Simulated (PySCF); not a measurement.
**Simulated absorption spectrum**

Compound: C6H4F2.
Cartesian coordinates in Å at the GFN2-xTB level; atoms count from 1:
```
atom  x, y, z in Å
F1     1.1867    2.4026    0.2324
C2     0.5844    1.2069    0.1150
C3    -0.7957    1.1407    0.0500
C4    -1.4129   -0.0925   -0.0712
C5    -0.6558   -1.2507   -0.1271
C6     0.7254   -1.1864   -0.0612
C7     1.3439    0.0449    0.0598
F8     2.6847    0.1091    0.1250
H9    -1.3649    2.0555    0.0959
H10   -2.4891   -0.1457   -0.1213
H11   -1.1403   -2.2098   -0.2217
H12    1.3349   -2.0751   -0.1017
```

Level of theory: PySCF, TDDFT CAM-B3LYP/def2-SVPD, vertical, gas phase, core orbitals frozen in the response.

Computed states:

```csv
state,E (eV),f
S1,5.48,0.013
S2,6.27,0.0001
S3,6.98,0.0076
S4,7.21,0.595
S5,7.24,0.574
S6,7.35,0.0093
S7,7.49,0.0000
S8,7.67,0.0000
```

Each state is given a Gaussian of 0.4 eV full width at half maximum, with ε(max) = 2.175×10⁸ f / Δν̃ (Δν̃ the width in cm⁻¹). The width is an assumption, not a result. The curve ends short of the highest state used, and states not computed would add to its high-energy end.

Question: What does the envelope look like, and where are its maxima?

Answer: 
(λ (nm), ε (L mol⁻¹ cm⁻¹)): (175.4, 51472), (177.6, 28238), (179.9, 11811), (182.1, 4175), (184.4, 1174), (186.6, 304), (188.9, 68), (191.1, 17), (193.4, 8), (195.6, 7), (197.8, 7), (200.1, 6), (202.3, 5), (204.6, 6), (206.8, 11), (209.1, 28), (211.3, 66), (213.6, 142), (215.8, 260), (218.1, 425), (220.3, 601), (222.6, 762), (224.8, 857), (227.1, 868), (229.3, 797), (231.6, 661), (233.8, 507), (236.1, 352), (238.3, 230), (240.6, 136), (242.8, 77), (245.0, 41), (247.3, 20), (249.5, 9), (251.8, 4), (254.0, 2)

Maxima: 226 nm (5.48 eV), ε about 880, made up of S1 (100%); 197 nm (6.28 eV), ε about 6.9, made up of S2 (98%) (hardly more than a shoulder) (ε in L mol⁻¹ cm⁻¹; maxima over ε = 5, shares over 10%). At its high-energy end, 7.07 eV, the curve is still rising (ε about 52000, from S4 and S5).

Question: What would ε be at 5.48 eV, the highest of these maxima, with half the width (0.2 eV)?

Answer: About 1750 L mol⁻¹ cm⁻¹ against 875, a factor of about 2.00; a lone state at its own centre would give exactly 2.

Question: Coming from long wavelengths, where does ε first pass 100 L mol⁻¹ cm⁻¹?

Answer: At about 242 nm (5.13 eV), 0.35 eV below S1.

Question: On this curve, what absorbance would a 10⁻⁵ mol/L sample give at 248 nm over a 1 cm path?

Answer: 248 nm is 4.999 eV, where ε is about 16 L mol⁻¹ cm⁻¹, so A = ε c l ≈ 0.00016 (Beer–Lambert, with the gas-phase spectrum and the assumed width).

Hardware: an Arm Neoverse N1 with one thread, no GPU, shared host. Cost: 53 s of wall time.
